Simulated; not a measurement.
Reaction (substitution at a C–Si bond): `[SiH3]C[SiH](Cl)Cl` + `O=CO` → `O=COC[SiH3]` + `Cl[SiH2]Cl`

Program: an electronic-structure code. Geometries: PBE0-D4/def2-TZVP. ΔE: electronic, gas phase. CCSD(T)/CBS adds triple-zeta CCSD(T) − MP2 to the extrapolated MP2 energy (def2 sets, frozen cores). This one scheme is used for every species. Functionals use def2-TZVPP. One conformer a species, not always the lowest.

| level | ΔE (kcal/mol) |
| --- | --- |
| PBE0-D4 | 29.5 |
| ωB97M-V | 29.2 |
| B2PLYP | 27.2 |
| MP2/def2-QZVPP | 31.1 |

Question: What does CCSD(T)/CBS give? (Estimate.)

Answer: The calculation gave: +29.1 kcal/mol. The listed levels differ from it by 0.4, 0.1, -1.9, 2.0 kcal/mol.

Largest T1 diagnostic among the species: 0.016.

The D4 term adds +1.9 kcal/mol with B3LYP and +1.1 kcal/mol with PBE0; it sums over pairs of atoms, weighted by their polarisabilities, and B3LYP, whose exchange is more repulsive, gets the larger term. From PBE to PBE0 (25 % exact exchange), in def2-TZVPP and without D4, ΔE moves by +1.3 kcal/mol.

B3LYP here is the variant with VWN-RPA as its local correlation; programs differ in this.

CCSD(T)/CBS has its own doubt, a few kJ/mol and more with outer-core shells, so smaller differences from it don't rank the levels.

Wall-clock times of runs on species here (5 to 11 atoms): PBE0-D4/def2-TZVPP single point (4 runs), 1 to 6 s each on 2 to 4 threads; CCSD(T)/def2-QZVPP single point, 8 min on 2 threads. They ran on various AMD EPYC and Arm Neoverse processors (where recorded). Some hosts were shared, and the program was a development build.
